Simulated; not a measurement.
A set of 12 reactions (ligand exchange), with CCSD(T)/CBS values in kJ/mol:

```tsv
reaction	ΔE
`PB1C[SiH2]1` + `OB(F)F` → `FB(F)OP` + `B1C[SiH2]1`	60.3
`B[Si](O)(F)[SiH3]` + `[OH][GaH][Br]` → `[SiH3][O][GaH][Br]` + `B[SiH](O)F`	-107.0
`B[CH2][Al]([CH3])[CH3]` + NH₃ → `[CH3][Al]([CH3])[NH2]` + `BC`	-55.9
`C[SiH2]F` + `CO[SiH](O)F` → `CO[SiH](F)O[SiH2]F` + CH₄	-127.9
`C[C@H]1O[C@@H]1[SbH2]` + `N[SiH](O)F` → `N[SiH](F)[O][SbH2]` + `CC1CO1`	-37.9
`CC[SiH](Cl)Cl` + `N[SiH](F)F` → `F[SiH](F)N[SiH](Cl)Cl` + `CC`	-64.5
`[SiH3][O][Ga]([Br])[Br]` + HBr → `[Br][Ga]([Br])[Br]` + `O[SiH3]`	-51.0
`C=[C]([AlH2])[SnH3]` + `O[SiH3]` → `[AlH2][O][SiH3]` + `C=[CH][SnH3]`	-148.8
`BB(C)BCl` + `[CH3][Al]([CH3])[OH]` → `[CH3][Al]([CH3])[O]BCl` + `BBC`	-165.2
`N[SiH](F)[SiH2]F` + `OC(O)F` → `OC(F)O[SiH2]F` + `N[SiH2]F`	-131.6
`O[SiH](O)O[Si](F)(F)F` + `N[Si](F)(F)F` → `O[SiH](O)N[Si](F)(F)F` + `O[Si](F)(F)F`	55.9
`CC(C)BCl` + `OC(F)(F)F` → `FC(F)(F)OBCl` + `CCC`	-113.9
```

Computed with an electronic-structure code on PBE0-D4/def2-TZVP structures; ΔE is electronic, products minus reactants. CCSD(T)/CBS adds triple-zeta CCSD(T) − MP2 to the extrapolated MP2 energy (def2 sets, frozen cores). This one scheme is used for every species. DFT in def2-TZVPP. B3LYP here is the variant with VWN-RPA as its local correlation; programs differ in this. Elements past krypton have def2 core potentials. For Br, Ga, Sb, Sn outer-core shells are correlated without core-valence functions, which leaves a few kJ/mol of doubt a bond. Scalar relativity is left out up to krypton. Each species was taken in one conformer, which may not be the lowest. Close contacts that the SMILES don't draw, and that count in the energies: Cl···Al 2.55 Å in `[CH3][Al]([CH3])[O]BCl`.

(1) Give the mean, mean absolute and largest difference (level minus CCSD(T)/CBS, kJ/mol) for: PBE-D4, r2SCAN-D4, B3LYP-D4, ωB97X-V, B2PLYP, PBE, PBE0, B3LYP, MP2/def2-TZVPP, SCS-MP2/def2-TZVPP, CCSD/def2-TZVPP, SCS-MP2/def2-QZVPP, HF/CBS(def2), MP2/CBS(def2). (Best estimate.)

The largest T1 diagnostic in the set is 0.017, for `PB1C[SiH2]1` (customary mark 0.02).

CCSD(T)/CBS is a level of theory with its own doubt, and the functionals carry their triple-zeta basis error, so these figures describe this set and don't rank the functionals.

Results:

(1) The calculation gave: 
| level | mean | mean absolute | largest |
| --- | --- | --- | --- |
| PBE-D4 | 9.6 | 12.1 | 32.4 |
| r2SCAN-D4 | 1.3 | 3.6 | 11.3 |
| B3LYP-D4 | -1.7 | 3.8 | -7.4 |
| ωB97X-V | -0.5 | 2.7 | -6.7 |
| B2PLYP | -2.9 | 3.6 | -7.8 |
| PBE | 9.3 | 12.0 | 32.3 |
| PBE0 | 5.9 | 8.4 | 20.6 |
| B3LYP | -2.0 | 5.8 | -10.6 |
| MP2/def2-TZVPP | -1.5 | 3.4 | -10.3 |
| SCS-MP2/def2-TZVPP | -4.5 | 5.4 | -15.2 |
| CCSD/def2-TZVPP | -1.9 | 2.9 | -5.8 |
| SCS-MP2/def2-QZVPP | -4.6 | 5.4 | -14.6 |
| HF/CBS(def2) | -14.6 | 17.5 | -32.0 |
| MP2/CBS(def2) | -1.3 | 3.1 | -8.5 |

Wall times of runs on species here (2 to 15 atoms): PBE0-D4/def2-TZVPP single point (47 runs), 0.25 to 13 s each on 2 to 4 threads, plus one NVIDIA H100 GPU for 5 of the runs; r2SCAN-D4/def2-TZVPP single point (47 runs), 0.6 to 16 s each on 2 to 4 threads, plus one NVIDIA H100 GPU for 5 of the runs; MP2/def2-QZVPP single point (38 runs), 3.2 to 47 s each on 2 to 4 threads, plus one NVIDIA H100 GPU for 8 of the runs; PBE0-D4/def2-TZVP vibrational analysis (36 runs), 1.7 s to 4.9 min each on 2 to 4 threads, plus one NVIDIA H100 GPU for 3 of the runs. They ran on various AMD EPYC, Arm Neoverse and Intel Xeon processors (where recorded). Some hosts and some GPUs were shared with other jobs. The program was a development build.
